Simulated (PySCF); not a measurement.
## [Gd(HCOO)2]+ relaxed at several levels

Computed with PySCF 2.14.0, def2-SVP on the ligands, density fitting, scalar-relativistic core potentials, no spin-orbit coupling, vacuum. Each row is relaxed at its own level from the same template. Distances are means of the shortest metal–ligand contacts, charges and spins Mulliken's; removal energies are rigid, with the ligand's formal charge and no counterpoise, so too large; for an anion taken off a cation in vacuum most of it is the attraction of opposite charges, and multiply charged cations can part far more cheaply with an electron moved from ligand to metal. lcecp potentials hold a fixed number of 4f electrons in the core, out of states, spins and gaps.

```
level      basis on the metal  point group  M–HCOO (Å)  charge on M (e)  removal of one HCOO (eV)  unstable modes (below −25 cm⁻¹)
B3LYP  lcecp-1-SVP with ECP53          D2d       2.273             1.46                     15.22                         2 (soft)
```

Q: What does the calculation give for BP86, lcecp-1-SVP with ECP53?

A: point group: D2d, M–HCOO (Å): 2.272, charge on M (e): 1.36, removal of one HCOO (eV): 15.15, unstable modes (below −25 cm⁻¹): 2 (soft).
```xyz
9

Gd    0.0000    0.0000    0.0000
O     0.7889    0.7889    1.9793
O    -0.7889   -0.7889    1.9793
C     0.0000    0.0000    2.6244
H     0.0000    0.0000    3.7397
O     0.7889   -0.7889   -1.9793
O    -0.7889    0.7889   -1.9793
C     0.0000    0.0000   -2.6244
H     0.0000    0.0000   -3.7397
```

Members with unstable modes aren't minima as they stand: saddle points kept by symmetry or, where the modes are soft, flat surfaces and noise. One start shape was tried for each, so a minimum needn't be the lowest isomer.

Time and hardware: 8 timed runs behind this (inputs of 9 atoms) took 0.9 s to 1.9 min of wall time each (median 38 s), on 2 threads of Arm Neoverse V1. The hosts were shared with other jobs.
